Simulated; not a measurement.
**Match the barriers**

Saddle point of C2H4FI, singlet (C₂H₄FI (FCCI) → C₂H₃F (C=CF) + HI; bonds formed: I1–H8; bonds broken: I1–C2, C5–H8), PBE0-D4/def2-TZVP structure:

```xyz
8
angstrom
I -2.1840 -0.6795 1.2808
C 0.3927 -0.6941 -0.3001
H -0.1793 -1.1878 -1.0734
H 0.9147 -1.3005 0.4298
C 0.3800 0.6931 -0.2166
F 1.2284 1.2802 0.6516
H 0.1931 1.2994 -1.1025
H -0.7454 0.5892 0.3307
```

Computed with an electronic-structure code (basis: def2-TZVPP, with def2-QZVPP for the basis limit); correlated methods freeze the cores. Filled d shells of the heavier atoms are correlated. Core potentials replace the inner electrons of the atoms past krypton. The def2 sets are not built for correlating such inner shells, so the correlated values are less sure here. B3LYP uses VWN-RPA correlation. Extrapolation: Hartree–Fock as exp(−7.88 √X), correlation as X^−2.97. Four methods, as single points on the PBE0-D4 structures, gave these electronic barriers from the start structure: 2.305, 2.504, 2.867, 3.037 eV.

The methods were, in alphabetical order, B3LYP-D4, CCSD(T), HF, PBE-D4. Which gave which? (Judge from chemistry; the calculation decides.)

The calculation gives: PBE-D4 2.305; B3LYP-D4 2.504; CCSD(T) 2.867; HF 3.037 eV. For comparison, CCSD(T) at an estimated basis limit (MP2 extrapolated from triple and quadruple zeta, plus CCSD(T) − MP2 in triple zeta) gives 2.824 eV.

No T1 diagnostic of these runs exceeds 0.033. The T1 diagnostic is large here, which may signal multireference character or strong orbital relaxation, so CCSD(T) is less sure.

For scale, one of the runs: CCSD(T)/def2-TZVPP, 199 basis functions (an equivalent command: `dft run in.yaml --threads 4`). Time: 84 s of wall clock on 4 CPU threads; the host was shared. Peak host memory: 2.9 GiB.
